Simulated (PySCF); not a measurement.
CF₃O₃S, SMILES O=S(=O)([O-])C(F)(F)F, charge -1. Heavy atoms are numbered as in [O:1]=[S:2]([O-:3])(=[O:4])[C:5]([F:6])([F:7])[F:8].

Geometry: PBE0-D3(BJ)/def2-SVPD.

Level of theory: PBE/def2-SVPD in PySCF.

ESP charges are fitted to the potential on shells at 1.4 to 2.0 van der Waals radii. Atomic charges (e), one atom of each kind:

| atom | IAO | ESP fit | meta-Löwdin |
|---|---|---|---|
| O1 | … | -0.59 | -0.86 |
| S2 | … | 0.96 | 1.86 |
| C5 | … | 0.34 | 0.51 |
| F6 | … | -0.18 | -0.27 |

### Question
Some entries are withheld; supply them. (Estimate from the structure and the level; the computed values follow.)

### Answer

- O1, IAO: -0.92
- S2, IAO: 2.08
- C5, IAO: 0.51
- F6, IAO: -0.28
